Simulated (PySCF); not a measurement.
A species of formula C5H10O3S has this rotational fingerprint, computed with PBE0-D3(BJ)/def2-SVP geometry optimisation, gas phase (PySCF 2.14.0):

```
Rotational constants : A = 2166, B = 1076, C = 910.3 MHz
Dipole components    : |μa| = 0.79 D, |μb| = 3.56 D, |μc| = 0.12 D
Inertial defect      : -147.88 u·Å²
κ                    : -0.74
```

Question: Which structure is it? (One computed conformer of each.)
A. `[CH3:1][CH2:2][CH2:3][C@@H:4]1[CH2:5][O:6][S@:7](=[O:8])[O:9]1` with C1–C2–C3–C4 179°, C2–C3–C4–C5 49°, C3–C4–C5–O6 -90°, C4–C5–O6–S7 -29°, C5–O6–S7–O8 123°, O6–S7–O9–C4 11°
B. `[CH3:1][CH2:2][O:3][S:4](=[O:5])(=[O:6])[CH:7]1[CH2:8][CH2:9]1` with C1–C2–O3–S4 -155°, C2–O3–S4–O5 25°, O3–S4–C7–C8 -76°

Answer: A. It is CCC[C@@H]1CO[S@](=O)O1, an asymmetric top, point group C1. The candidates at the same level (rigid rotor, commonest isotopes):

```tsv
SMILES	A (MHz)	B (MHz)	C (MHz)	μa (D)	μb (D)	μc (D)	Δ (u·Å²)	point group	rotor
CCOS(=O)(=O)C1CC1	2580	945.2	851.6	0.14	3.71	1.98	-137.10	C1	asymmetric top
CCC[C@@H]1CO[S@](=O)O1	2166	1076	910.3	0.79	3.56	0.12	-147.88	C1	asymmetric top
```

`CCOS(=O)(=O)C1CC1` has A 19 % too high. No structure here is proved a minimum.

Cost: of two timed runs behind this (PBE0-D3(BJ)/def2-SVP geometry optimisation; inputs of 19 atoms), the shorter needed 3.3 min of wall time and the longer 6.1 min, on one thread (processor not recorded).
